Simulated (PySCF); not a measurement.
**[Ra(HCN)]2+ at several levels of theory**

Computed with PySCF 2.14.0 (density fitting, no spin-orbit coupling) at the geometry relaxed with PBE0:

```xyz
4
[Ra(HCN)]2+ (singlet)
Ra    0.0000    0.0000   -0.2833
N     0.0000    0.0000    2.4854
C     0.0000    0.0000    3.6382
H     0.0000    0.0000    4.7301
```

```csv
level,basis,state,HOMO (eV),gap (eV),charge on Ra1 (e),dipole about the centre of mass (D),largest force component (eV/Å)
PBE0,"Ra CRENBL with ECP78, N def2-SVP, C def2-SVP, H def2-SVP",singlet,-19.40,9.16,1.85,3.25,0.01
M06-L,the same,singlet,-18.20,8.16,1.87,3.21,0.70
PBE0,"Ra CRENBL with ECP78, N def2-TZVP, C def2-TZVP, H def2-TZVP",singlet,-19.34,9.10,1.91,3.28,1.18
```

Charges are Mulliken's, which hang on the basis. The relaxation used the grid (50, 194), these runs (75, 302) or, all-electron (x2c bases, spin-free X2C Hamiltonian), (99, 590).

Problem. What does wB97X with Ra CRENBL with ECP78, N def2-SVP, C def2-SVP, H def2-SVP give here?

Solution. state singlet, HOMO (eV) -21.89, gap (eV) 13.59, charge on Ra1 (e) 1.86, dipole about the centre of mass (D) 3.19, largest force component (eV/Å) 0.29. Time: 1.4 s on 2 threads of Arm Neoverse V2, with other jobs on the host, from an already converged density.

In the first row's basis the gap widens with exact exchange: 8.2 eV for M06-L (none); 9.2 eV for PBE0 (a fixed share); 13.6 eV for wB97X (rising or full at long range).
